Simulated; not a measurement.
Reaction (isomerisation): `C=C1[SiH2]C1=C` → `C#C/C=C\[SiH3]`

Isolated molecules relaxed with PBE0-D4/def2-TZVP; ΔE leaves out vibrations. CCSD(T)/CBS adds triple-zeta CCSD(T) − MP2 to the extrapolated MP2 energy (def2 sets, frozen cores). Functionals use def2-TZVPP.

CCSD(T)/CBS gives -10.1 kcal/mol.

Problem. Another level gave -16.7 kcal/mol. Which?
A. PBE-D4/def2-TZVPP
B. HF/def2-TZVPP
C. B2PLYP/def2-TZVPP
D. PBE0-D4/def2-TZVPP

Solution. B. HF/def2-TZVPP -16.7, PBE-D4 -2.8, B2PLYP -10.4, PBE0-D4 -4.0 kcal/mol.

Largest T1 diagnostic among the species: 0.013.

From PBE to PBE0 (25 % exact exchange), in def2-TZVPP and without D4, ΔE moves by −1.2 kcal/mol. In def2-TZVPP, CCSD(T) changes the Hartree–Fock value by +6.3 kcal/mol (the triples alone add +1.1 kcal/mol) and MP2 changes it by +5.2 kcal/mol.

CCSD(T)/CBS has its own doubt, a few kJ/mol and more with outer-core shells, so smaller differences from it don't rank the levels.

Wall times of runs on species here (11 atoms): PBE-D4/def2-TZVPP single point (2 runs), 2.6 to 2.9 s each; CCSD(T)/def2-TZVPP single point (2 runs), 1.7 to 2.1 min each. They ran on 4 threads of AMD EPYC 7R43 or Arm Neoverse V1. The hosts were shared with other jobs. The program was a development build.
